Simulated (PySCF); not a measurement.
## Nuclear repulsion and electron count by hand

System: F$_{4}$Se, singlet, geometry from GFN2-xTB, which gives a square pyramid with four equal Se-F bonds here; the real molecule is a see-saw with two kinds of Se-F bond, so the repulsion energy below belongs to this model geometry. Level: PySCF with DF-SVWN5/aug-cc-pVDZ. Sums are taken with unrounded values, so a last digit can differ.

Coordinates (Å):

```
atom         x         y         z
----  --------  --------  --------
Se1   -0.00203   0.00254   0.35944
F2     0.96818   1.31905  -0.34335
F3     1.32334  -0.96860  -0.32517
F4    -0.96434  -1.32385  -0.33559
F5    -1.31950   0.96380  -0.35378
```

Work out the nuclear repulsion energy and the numbers of alpha and beta electrons.

In atomic units each pair adds Z_i Z_j / r_ij, with r in bohr (1 bohr = 0.529177 Å).
| pair | r (Å) | r (bohr) | Z_i Z_j | term (Eh) |
|---|---|---|---|---|
| Se1-F2 | 1.7800 | 3.3637 | 306 | 90.9707 |
| Se1-F3 | 1.7800 | 3.3637 | 306 | 90.9707 |
| Se1-F4 | 1.7800 | 3.3637 | 306 | 90.9707 |
| Se1-F5 | 1.7800 | 3.3637 | 306 | 90.9707 |
| F2-F3 | 2.3151 | 4.3749 | 81 | 18.5145 |
| F2-F4 | 3.2741 | 6.1871 | 81 | 13.0917 |
| F2-F5 | 2.3151 | 4.3749 | 81 | 18.5145 |
| F3-F4 | 2.3151 | 4.3749 | 81 | 18.5145 |
| F3-F5 | 3.2741 | 6.1871 | 81 | 13.0917 |
| F4-F5 | 2.3151 | 4.3749 | 81 | 18.5145 |
The sum is 464.1244 Eh; PySCF gives 464.1244 Eh. The atomic numbers add up to 70, so at charge +0 there are 70 electrons; multiplicity 1 means 0 unpaired, so 35 alpha and 35 beta.
